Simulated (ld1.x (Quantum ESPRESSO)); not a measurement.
Reading a pseudo-wave (Ra)

Columns: radius, all-electron u(r) and pseudo u(r) of the 6p shell (level -16.93 eV) of radium in the configuration [Xe] 4f14 5d10 6s2 6p6 6d0 7s1.75 7p0.25; PBE, scalar-relativistic, ultrasoft scheme, ld1.x (Quantum ESPRESSO) 7.5.

```
r (bohr)  all-electron  pseudo
   0.215        0.1456  0.0180
   0.430       -0.0327  0.0697
   0.645       -0.4185  0.1490
   0.860       -0.2173  0.2465
   1.075        0.1810  0.3511
   1.290        0.5146  0.4508
   1.505        0.7175  0.5352
   1.720        0.8036  0.5959
   1.935        0.8069  0.6281
   2.150        0.7589  0.6304
   2.365        0.6841  0.6055
   2.580        0.5989  0.5587
   2.795        0.5135  0.4973
   3.010        0.4337  0.4292
   3.225        0.3622  0.3617
   3.440        0.3000  0.3001
   3.655        0.2470  0.2470
   3.870        0.2024  0.2024
   4.085        0.1652  0.1652
   4.300        0.1344  0.1344
   4.515        0.1091  0.1091
   4.730        0.0883  0.0883
   4.945        0.0713  0.0713
   5.160        0.0575  0.0575
   5.375        0.0462  0.0462
   5.590        0.0371  0.0371
```

Task: How many radial nodes do the two functions have?

Result: The all-electron 6p function has n − l − 1 = 4 (the table is too coarse to show those close to the nucleus); the pseudo-wave has 0, since the states of the same l below it are removed with the core.

Task: At about which radius was the pseudo-wave matched?

Result: 3.70 bohr. The columns agree to 0.0005 from 3.44 bohr on; several derivatives are matched, so the curves merge somewhat inside the radius.

Task: Is the pseudo-wave norm-conserving?

Result: No, it belongs to an ultrasoft set: the norm inside the radius is not constrained, and the difference is carried by the augmentation charge.

Run time: the run behind this took 1.2 s of wall time on one thread (processor not recorded).
